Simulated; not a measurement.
Reactions of `N[SiH](F)N[SiH](N)Cl`.

Program: an electronic-structure code. Geometries: PBE0-D4/def2-TZVP. ΔE: electronic, gas phase. CBS: MP2 limit from def2 TZ/QZ plus the TZ coupled-cluster correction, frozen cores. This one scheme is used for every species. Double bonds are as drawn, so ΔE can hold a change between cis and trans. DFT in def2-TZVPP. For Ge, Se outer-core shells are correlated without core-valence functions, which leaves a few kJ/mol of doubt a bond. Scalar relativity is left out up to krypton. Each species was taken in one conformer, which may not be the lowest.

```
                                                                                       reaction  ωB97M-V (kJ/mol)  ωB97X-V (kJ/mol)  B2PLYP (kJ/mol)  PBE-D4 (kJ/mol)
             `N[Si@H](F)N[Si@@H](N)Cl` + `N[SiH](N)F` → `N[Si@H](F)N[Si@H](N)F` + `N[SiH](N)Cl`                -4                -3               -3               -6
`N[Si@H](F)N[Si@@H](N)Cl` + `[NH2][GeH2][CH2]Cl` → `N[SiH](Cl)CCl` + `[NH2][GeH2][NH][SiH](N)F`                29                28               31               25
          `N[Si@H](F)N[Si@@H](N)Cl` + `N[SiH](S)Cl` → `N[Si@H](F)S[Si@@H](N)Cl` + `N[SiH](N)Cl`                 9                 9               13                0
                                `N[Si@H](F)N[Si@@H](N)Cl` + H–F → `N[Si@H](F)N[Si@H](N)F` + HCl               -52               -52              -56              -45
                                    `N[Si@H](F)N[Si@@H](N)Cl` + H₂ → `N[SiH2]N[SiH](N)Cl` + H–F               141               140              141              130
                            `N[Si@H](F)N[Si@@H](N)Cl` + H₂Se → `N[SiH](F)[SeH]` + `N[SiH](N)Cl`                17                17               15                7
                               `N[Si@H](F)N[Si@@H](N)Cl` + H₂O → `N[Si@H](O)N[Si@@H](N)F` + HCl                -9                -9              -12               -7
           `N[Si@H](F)N[Si@@H](N)Cl` + `B/C=C/[SiH3]` → `B/C=C\[SiH](N)F` + `N[SiH](Cl)N[SiH3]`                24                24               26               24
                                           `N[Si@H](F)N[Si@@H](N)Cl` → `N[SiH](N)Cl` + `N[Si]F`               203               217              200              194
                                 `N[Si@H](F)N[Si@@H](N)Cl` + H₂S → `N[SiH](S)Cl` + `N[SiH](N)F`                10                10                8                0
```

(1) Give the CCSD(T)/CBS values in the same order. (An estimate is asked.)

Largest T1 diagnostic: 0.014, for `N[Si]F`.

## Answers

(1) Computed: -3, 30, 10, -48, 138, 15, -7, 25, 213, 10 kJ/mol.

Wall-clock times of runs on species here (2 to 15 atoms): PBE-D4/def2-TZVPP single point (22 runs), 0.1 to 12 s each on 2 to 4 threads, plus one NVIDIA H100 GPU for 6 of the runs; PBE0-D4/def2-TZVPP single point (22 runs), 0.05 to 12 s each on 2 to 4 threads, plus one NVIDIA H100 GPU for 6 of the runs; CCSD(T)/def2-TZVPP single point (22 runs), 0.1 s to 15 min each on 2 to 4 threads, plus one NVIDIA H100 GPU for 6 of the runs; PBE0-D4/def2-TZVP relaxation (22 runs), 0.15 s to 2.6 min each on 2 to 4 threads, plus one NVIDIA H100 GPU for 6 of the runs. They ran on various AMD EPYC and Arm Neoverse processors (where recorded). Some hosts and some GPUs were shared with other jobs. The program was a development build.
